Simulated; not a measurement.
## Nudged elastic band run: BCl$_{2}$H$_{4}$NO

input.yaml

```yaml
crystal:
  periodic: [false, false, false]
  atoms:
    - { symbol: B, position_ang: [-0.0279, 0.267553, 0.393179] }
    - { symbol: O, position_ang: [-0.590684, -0.223096, 1.572124] }
    - { symbol: H, position_ang: [-0.902985, -1.126057, 1.467861] }
    - { symbol: Cl, position_ang: [1.556556, -0.543958, -0.151258] }
    - { symbol: Cl, position_ang: [-1.198505, 0.482966, -1.037694] }
    - { symbol: "N", position_ang: [0.409711, 1.775596, 0.78201] }
    - { symbol: H, position_ang: [0.874395, 2.225994, -0.007467] }
    - { symbol: H, position_ang: [-0.420506, 2.315986, 1.035871] }
    - { symbol: H, position_ang: [1.051918, 1.747418, 1.577377] }
basis:
  gaussian: { orbitals: def2-SVP }
hamiltonian:
  xc: pbe0
neb:
  order_check: false
  images: 9
  f_tol: 0.05
  max_iterations: 60
  final_atoms:
    - { symbol: B, position_ang: [0.28404323, 0.70831075, -0.37980323] }
    - { symbol: O, position_ang: [-0.21026188, -0.39697489, 2.3896379] }
    - { symbol: H, position_ang: [-1.00442029, -0.62697905, 1.8954683] }
    - { symbol: Cl, position_ang: [1.68445126, -0.26222148, -0.80313517] }
    - { symbol: Cl, position_ang: [-1.34095166, 0.15542275, -0.82056656] }
    - { symbol: "N", position_ang: [0.43169061, 1.93309866, 0.26936257] }
    - { symbol: H, position_ang: [1.34276552, 2.31471394, 0.48966276] }
    - { symbol: H, position_ang: [-0.34721866, 2.56231631, 0.41622097] }
    - { symbol: H, position_ang: [-0.08809814, 0.53471502, 2.17515545] }
  initial_path:
    images:
      - { positions_ang: [[-0.0279, 0.267553, 0.393179], [-0.590684, -0.223096, 1.572124], [-0.902985, -1.126057, 1.467861], [1.556556, -0.543958, -0.151258], [-1.198505, 0.482966, -1.037694], [0.409711, 1.775596, 0.78201], [0.874395, 2.225994, -0.007467], [-0.420506, 2.315986, 1.035871], [1.051918, 1.747418, 1.577377]] }
      - { positions_ang: [[-0.01326514, 0.21953793, 0.30724087], [-0.48712553, -0.18809044, 1.60127745], [-0.92275632, -0.96978298, 1.57043393], [1.58821816, -0.42132976, -0.29205223], [-1.25869164, 0.39949487, -1.04453102], [0.40636658, 1.76287683, 0.75452918], [0.9227649, 2.14789445, 0.27594617], [-0.36263207, 2.36352904, 0.88268756], [0.87912107, 1.60827205, 1.57647108]] }
      - { positions_ang: [[0.00136972, 0.17152287, 0.22130273], [-0.38356706, -0.15308487, 1.6304309], [-0.94252765, -0.81350897, 1.67300686], [1.61988031, -0.29870152, -0.43284645], [-1.31887829, 0.31602374, -1.05136805], [0.40302215, 1.75015765, 0.72704837], [0.97113481, 2.06979491, 0.55935934], [-0.30475815, 2.41107209, 0.72950413], [0.70632415, 1.4691261, 1.57556517]] }
      - { positions_ang: [[0.01600459, 0.1235078, 0.1353646], [-0.28000859, -0.11807931, 1.65958436], [-0.96229897, -0.65723495, 1.77557979], [1.65154247, -0.17607328, -0.57364068], [-1.37906493, 0.23255261, -1.05820507], [0.39967773, 1.73743848, 0.69956755], [1.01950471, 1.99169536, 0.84277251], [-0.24688422, 2.45861513, 0.57632069], [0.53352722, 1.32998016, 1.57465925]] }
      - { positions_ang: [[0.03063945, 0.07549273, 0.04942647], [-0.17645013, -0.08307374, 1.68873781], [-0.98207029, -0.50096093, 1.87815272], [1.68320462, -0.05344504, -0.7144349], [-1.43925157, 0.14908148, -1.06504209], [0.39633331, 1.72471931, 0.67208674], [1.06787461, 1.91359581, 1.12618568], [-0.18901029, 2.50615817, 0.42313725], [0.3607303, 1.19083421, 1.57375334]] }
      - { positions_ang: [[0.04527431, 0.02747767, -0.03651167], [-0.07289166, -0.04806818, 1.71789126], [-1.00184162, -0.34468692, 1.98072565], [1.71486678, 0.0691832, -0.85522913], [-1.49943822, 0.06561035, -1.07187912], [0.39298888, 1.71200013, 0.64460592], [1.11624451, 1.83549627, 1.40959884], [-0.13113637, 2.55370122, 0.26995382], [0.18793337, 1.05168826, 1.57284742]] }
      - { positions_ang: [[0.09302809, 0.16364428, -0.10516998], [-0.1003657, -0.11784952, 1.85224059], [-1.00235735, -0.40114534, 1.96367418], [1.70878367, 0.00290226, -0.84481034], [-1.4677409, 0.08357283, -1.02161661], [0.40072923, 1.75621984, 0.56955725], [1.16154872, 1.9313398, 1.22561163], [-0.17435283, 2.55542424, 0.29920725], [0.13272707, 0.94829361, 1.69330903]] }
      - { positions_ang: [[0.14078188, 0.2998109, -0.17382829], [-0.12783975, -0.18763086, 1.98658992], [-1.00287309, -0.45760377, 1.94662271], [1.70270057, -0.06337867, -0.83439154], [-1.43604359, 0.10153531, -0.97135409], [0.40846958, 1.80043954, 0.49450858], [1.20685292, 2.02718333, 1.04162441], [-0.21756929, 2.55714726, 0.32846068], [0.07752077, 0.84489896, 1.81377063]] }
      - { positions_ang: [[0.18853566, 0.43597751, -0.2424866], [-0.15531379, -0.2574122, 2.12093924], [-1.00338882, -0.5140622, 1.92957124], [1.69661747, -0.12965961, -0.82397275], [-1.40434628, 0.11949779, -0.92109158], [0.41620992, 1.84465925, 0.41945991], [1.25215712, 2.12302687, 0.8576372], [-0.26078574, 2.55887028, 0.35771411], [0.02231447, 0.74150431, 1.93423224]] }
      - { positions_ang: [[0.23628945, 0.57214413, -0.31114492], [-0.18278784, -0.32719354, 2.25528857], [-1.00390456, -0.57052062, 1.91251977], [1.69053436, -0.19594055, -0.81355396], [-1.37264897, 0.13746027, -0.87082907], [0.42395027, 1.88887895, 0.34441124], [1.29746132, 2.2188704, 0.67364998], [-0.3040022, 2.56059329, 0.38696754], [-0.03289184, 0.63810966, 2.05469385]] }
      - { positions_ang: [[0.28404323, 0.70831075, -0.37980323], [-0.21026188, -0.39697489, 2.3896379], [-1.00442029, -0.62697905, 1.8954683], [1.68445126, -0.26222148, -0.80313517], [-1.34095166, 0.15542275, -0.82056656], [0.43169061, 1.93309866, 0.26936257], [1.34276552, 2.31471394, 0.48966276], [-0.34721866, 2.56231631, 0.41622097], [-0.08809814, 0.53471502, 2.17515545]] }
```

Command:

```bash
$ dft run input.yaml --threads 2 --pin off --max-ram 3072MiB --backend cpu --events-out ev --progress --plain --runs-dir out
```

Output, in part (warnings, iteration lines, the closing report on the highest movable image, with atoms numbered from 0):

```
NEB end point (image 0): max|allowed force component| = 2.180e-2 eV/Å (the criterion of neb.relax_end_points is 1.000e-2)
NEB end point (image 10): max|allowed force component| = 2.500e-2 eV/Å (the criterion of neb.relax_end_points is 1.000e-2)
NEB iter   1: max|band force component| = 4.585e1 eV/Å  barrier→ = 8.3706 eV  barrier← = 7.4029 eV  Δτ_max = 0.2000 Å  (293 SCF iters)
NEB iter   2: max|band force component| = 3.820e0 eV/Å  barrier→ = 2.8069 eV  barrier← = 1.8392 eV  Δτ_max = 0.2000 Å  (290 SCF iters)
NEB iter   3: max|band force component| = 5.421e0 eV/Å  barrier→ = 1.7555 eV  barrier← = 0.7878 eV  Δτ_max = 0.1010 Å  (279 SCF iters)
NEB iter   4: max|band force component| = 3.097e0 eV/Å  barrier→ = 1.4909 eV  barrier← = 0.5232 eV  Δτ_max = 0.1002 Å  (260 SCF iters)
NEB iter   5: max|band force component| = 9.185e-1 eV/Å  barrier→ = 1.3658 eV  barrier← = 0.3981 eV  Δτ_max = 0.2000 Å  (266 SCF iters)
NEB iter   6: max|band force component| = 1.744e0 eV/Å  barrier→ = 1.5182 eV  barrier← = 0.5505 eV  Δτ_max = 0.1003 Å  (259 SCF iters)
NEB iter   7: max|band force component| = 7.816e-1 eV/Å  barrier→ = 1.3279 eV  barrier← = 0.3602 eV  Δτ_max = 0.2000 Å  (255 SCF iters)
NEB iter   8: max|band force component| = 6.496e-1 eV/Å  barrier→ = 1.2399 eV  barrier← = 0.2722 eV  CI = image 6  Δτ_max = 0.2000 Å  (257 SCF iters)
NEB iter   9: max|band force component| = 1.571e0 eV/Å  barrier→ = 1.2876 eV  barrier← = 0.3199 eV  CI = image 6  Δτ_max = 0.1001 Å  (258 SCF iters)
NEB iter  10: max|band force component| = 4.271e-1 eV/Å  barrier→ = 1.2799 eV  barrier← = 0.3122 eV  CI = image 6  Δτ_max = 0.0849 Å  (268 SCF iters)
NEB iter  11: max|band force component| = 3.162e-1 eV/Å  barrier→ = 1.2785 eV  barrier← = 0.3108 eV  CI = image 6  Δτ_max = 0.1042 Å  (258 SCF iters)
NEB iter  12: max|band force component| = 1.483e-1 eV/Å  barrier→ = 1.2782 eV  barrier← = 0.3105 eV  CI = image 6  Δτ_max = 0.1985 Å  (254 SCF iters)
NEB iter  13: max|band force component| = 3.932e-1 eV/Å  barrier→ = 1.2780 eV  barrier← = 0.3103 eV  CI = image 6  Δτ_max = 0.0926 Å  (244 SCF iters)
NEB iter  14: max|band force component| = 1.319e-1 eV/Å  barrier→ = 1.2779 eV  barrier← = 0.3102 eV  CI = image 6  Δτ_max = 0.0687 Å  (242 SCF iters)
NEB iter  15: max|band force component| = 1.219e-1 eV/Å  barrier→ = 1.2779 eV  barrier← = 0.3102 eV  CI = image 6  Δτ_max = 0.1003 Å  (241 SCF iters)
NEB iter  16: max|band force component| = 1.864e-1 eV/Å  barrier→ = 1.2779 eV  barrier← = 0.3102 eV  CI = image 6  Δτ_max = 0.0502 Å  (211 SCF iters)
NEB iter  17: max|band force component| = 7.821e-2 eV/Å  barrier→ = 1.2779 eV  barrier← = 0.3102 eV  CI = image 6  Δτ_max = 0.1007 Å  (208 SCF iters)
NEB iter  18: max|band force component| = 1.499e-1 eV/Å  barrier→ = 1.2779 eV  barrier← = 0.3102 eV  CI = image 6  Δτ_max = 0.0502 Å  (221 SCF iters)
NEB iter  19: max|band force component| = 2.010e-1 eV/Å  barrier→ = 1.2779 eV  barrier← = 0.3102 eV  CI = image 6  Δτ_max = 0.0250 Å  (191 SCF iters)
NEB iter  20: max|band force component| = 2.364e-1 eV/Å  barrier→ = 1.2779 eV  barrier← = 0.3102 eV  CI = image 6  Δτ_max = 0.0125 Å  (196 SCF iters)
NEB iter  21: max|band force component| = 1.454e-1 eV/Å  barrier→ = 1.2779 eV  barrier← = 0.3102 eV  CI = image 6  Δτ_max = 0.0250 Å  (188 SCF iters)
NEB iter  22: max|band force component| = 1.193e-1 eV/Å  barrier→ = 1.2779 eV  barrier← = 0.3102 eV  CI = image 6  Δτ_max = 0.0501 Å  (184 SCF iters)
NEB iter  23: max|band force component| = 1.923e-1 eV/Å  barrier→ = 1.2779 eV  barrier← = 0.3102 eV  CI = image 6  Δτ_max = 0.0249 Å  (191 SCF iters)
NEB iter  24: max|band force component| = 9.912e-2 eV/Å  barrier→ = 1.2779 eV  barrier← = 0.3102 eV  CI = image 6  Δτ_max = 0.0500 Å  (183 SCF iters)
NEB iter  25: max|band force component| = 1.304e-1 eV/Å  barrier→ = 1.2779 eV  barrier← = 0.3102 eV  CI = image 6  Δτ_max = 0.0249 Å  (178 SCF iters)
NEB iter  26: max|band force component| = 9.702e-2 eV/Å  barrier→ = 1.2779 eV  barrier← = 0.3102 eV  CI = image 6  Δτ_max = 0.0500 Å  (188 SCF iters)
NEB iter  27: max|band force component| = 1.120e-1 eV/Å  barrier→ = 1.2779 eV  barrier← = 0.3102 eV  CI = image 6  Δτ_max = 0.0502 Å  (191 SCF iters)
NEB iter  28: max|band force component| = 2.251e-1 eV/Å  barrier→ = 1.2779 eV  barrier← = 0.3102 eV  CI = image 6  Δτ_max = 0.0251 Å  (189 SCF iters)
NEB iter  29: max|band force component| = 1.014e-1 eV/Å  barrier→ = 1.2779 eV  barrier← = 0.3102 eV  CI = image 6  Δτ_max = 0.0502 Å  (178 SCF iters)
NEB iter  30: max|band force component| = 7.304e-2 eV/Å  barrier→ = 1.2779 eV  barrier← = 0.3102 eV  CI = image 6  Δτ_max = 0.0997 Å  (185 SCF iters)
NEB iter  31: max|band force component| = 6.947e-2 eV/Å  barrier→ = 1.2779 eV  barrier← = 0.3102 eV  CI = image 6  Δτ_max = 0.0998 Å  (166 SCF iters)
NEB iter  32: max|band force component| = 1.214e-1 eV/Å  barrier→ = 1.2779 eV  barrier← = 0.3102 eV  CI = image 6  Δτ_max = 0.0506 Å  (179 SCF iters)
NEB iter  33: max|band force component| = 1.552e-1 eV/Å  barrier→ = 1.2779 eV  barrier← = 0.3102 eV  CI = image 6  Δτ_max = 0.0250 Å  (168 SCF iters)
NEB iter  34: max|band force component| = 4.121e-2 eV/Å  barrier→ = 1.2779 eV  barrier← = 0.3102 eV  CI = image 6  Δτ_max = 0.0000 Å  (397 SCF iters)
Total energy: -29303.19553770 eV, -1076.8725735910 hartree
Atom 0 at     0.174642     0.390023     0.163050 Å, force    -0.000003     0.000004    -0.000001 eV/Å
Atom 1 at    -0.090655    -0.208677     1.595890 Å, force     0.000004    -0.000005     0.000001 eV/Å
Atom 2 at    -0.981704    -0.578580     1.665073 Å, force    -0.000000     0.000004    -0.000000 eV/Å
Atom 3 at     1.667444    -0.326988    -0.562373 Å, force    -0.000000     0.000001     0.000001 eV/Å
Atom 4 at    -1.355721     0.221925    -0.828221 Å, force    -0.000001    -0.000003    -0.000001 eV/Å
Atom 5 at     0.350715     1.811572     0.743735 Å, force    -0.000001     0.000000    -0.000000 eV/Å
Atom 6 at     1.299932     2.177014     0.707814 Å, force     0.000002    -0.000000    -0.000001 eV/Å
Atom 7 at    -0.298885     2.506708     0.384224 Å, force     0.000001     0.000000     0.000000 eV/Å
Atom 8 at    -0.013768     0.929404     1.762811 Å, force    -0.000001    -0.000002     0.000000 eV/Å
Dipole moment:    -0.233471     0.509679     0.582202 e Å
```

The run converged. Beside the main top the profile has a ripple of under 15 meV (maxima at images 6, 9), which may be a very shallow well or noise. A vibrational analysis at the climbing image gives one clearly imaginary mode, 1146i cm⁻¹: a first-order saddle point. The orbitals stay closed-shell, which can raise the energy where a bond breaks towards radicals; this wasn't checked here.

Final band (atoms are numbered from 1 in the order of the input):

| image | path coordinate (Å) | energy (eV) | B1–O2 (Å) | N6–H9 (Å) | O2–H9 (Å) |
| --- | --- | --- | --- | --- | --- |
| 0 | 0.00 | 0.00 | 1.40 | 1.02 | 2.57 |
| 1 | 0.49 | 0.01 | 1.40 | 1.02 | 2.43 |
| 2 | 0.98 | 0.03 | 1.40 | 1.02 | 2.33 |
| 3 | 1.47 | 0.05 | 1.40 | 1.02 | 2.27 |
| 4 | 1.96 | 0.14 | 1.40 | 1.02 | 2.16 |
| 5 | 2.45 | 0.53 | 1.45 | 1.06 | 1.69 |
| 6 | 2.94 | 1.28 | 1.58 | 1.40 | 1.15 |
| 7 | 3.76 | 1.06 | 1.76 | 2.28 | 0.97 |
| 8 | 4.58 | 0.99 | 2.75 | 2.65 | 0.96 |
| 9 | 5.40 | 1.00 | 3.31 | 3.22 | 0.96 |
| 10 | 6.22 | 0.97 | 3.02 | 2.42 | 0.96 |

Run time: 8.7 min on 2 threads of AMD EPYC 7R43 64-Core Processor (Zen 3) (shared host), peak memory 0.23 GiB.
